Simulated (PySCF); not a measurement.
Cartesian coordinates (Å):
```xyz
10

N      2.0677     0.6532     0.3122
Si     1.2836    -0.7570     0.1119
Si    -1.0397    -0.5123    -0.2017
N     -1.5624     1.1424    -0.1079
H      3.0830     0.6364     0.4490
H      1.9153    -2.1349     0.1047
H     -1.7539    -1.3041     0.8480
H     -1.3884    -1.0650    -1.5483
H     -1.4779     1.5692     0.8146
H     -1.1274     1.7720    -0.7826
```
Charge 0, multiplicity 1.

**Question.** Give the LUMO, HOMO, HOMO–LUMO gap, total energy and dipole moment at the level PBE-D3(BJ)/def2-TZVP (PySCF).

**Answer.** 
```yaml
LUMO: -2.59 eV
HOMO: -5.98 eV
HOMO–LUMO gap: 3.39 eV
total_energy: -691.7300 Ha
dipole_moment: 0.79 D
```
